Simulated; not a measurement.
Results of a calculation; reference values are marked as such.
Ionisation of the seaborgium ion Sg+, [Rn] 5f14 6d3 7s2, to Sg2+, [Rn] 5f14 6d3 7s1, under several functionals. Non-relativistic Kohn-Sham, spin-polarised, spherical densities, point nucleus; open shells are filled with parallel spins first (spin-orbit coupling, left out, can overturn this in heavy ions); a radial shooting solver on a logarithmic mesh with Libxc functionals.

functional,E(Sg+) (hartree),Exc (hartree),IE (eV),-e(HOMO) (eV),<r> HOMO (bohr),IE error (eV)
SCAN,-35931.1902,-551.2638,12.989,10.653,3.503,-4.111
"LDA (Slater exchange, Perdew-Wang correlation)",-35917.5505,-537.4921,13.578,10.723,3.447,-3.522
RPBE,-35929.9302,-549.9577,13.116,10.329,3.500,-3.984
PW91,-35931.8782,-551.9192,13.239,10.484,3.473,-3.861
SOGGA,-35922.4712,-542.4443,13.001,10.346,3.477,-4.099
Wu-Cohen GGA,-35928.2180,-548.2315,13.055,10.459,3.463,-4.045
PBE,-35929.4278,-549.4496,13.191,10.435,3.474,-3.909
MS2 meta-GGA,-35927.5387,-547.5426,13.095,10.555,3.489,-4.005
revTPSS,-35926.4544,-546.4387,13.004,10.386,3.490,-4.096
"LDA (Slater exchange, Perdew-Zunger correlation)",-35917.5642,-537.5061,13.609,10.757,3.442,-3.491

NIST Atomic Spectra Database: 17.1 eV (semi-empirical). Closest: LDA (Slater exchange, Perdew-Zunger correlation). The Delta-SCF values span 0.62 eV, the total energies 14.33 hartree. The highest occupied level is 7s. Relativity is left out here, which matters for elements this heavy. Open shells are spherical and high-spin; term and fine-structure splittings are not resolved.

Timing: 20 timed runs behind this took 0.32 to 2 s of wall time each (median 0.38 s), on one thread (processor not recorded).
